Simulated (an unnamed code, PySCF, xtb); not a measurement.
Lewis adduct: BFH2 (SMILES BF) (first 4 atoms) with NH3 (SMILES N); geometry from B3LYP-D3(BJ)/def2-TZVP.
(charge 0, multiplicity 1):
```xyz
8

B     -0.1265    -0.3731     1.4373
F      0.9369     0.3792     0.9221
H     -1.2210     0.0935     1.2095
H     -0.0257    -1.5662     1.2531
N      0.0579    -0.1965     3.0941
H      0.0077     0.7869     3.3481
H      0.9651    -0.5522     3.3849
H     -0.6664    -0.7006     3.5976
```

Counterpoise-corrected where a basis set is named; no monomer relaxation. Rows marked so take none.

Rows in 6-31G* carry no dispersion term and start afresh at each structure (6-31G* with six Cartesian d functions).

Codes used: unnamed code (Gaussian orbitals); PySCF for 6-31G* rows, the dispersion terms; xtb for the GFN methods.

Q: One of these levels gives -1666.5 meV for the interaction energy. Name it.
A. GFN2-xTB
B. BP86/6-31G* (no counterpoise)
C. revPBE-D3(BJ)/def2-TZVPPD

A: B, BP86/6-31G* (no counterpoise). The others give -1355.2 (GFN2-xTB), -1541.9 (revPBE-D3(BJ)/def2-TZVPPD)

The unnamed code is a program for electronic structure.
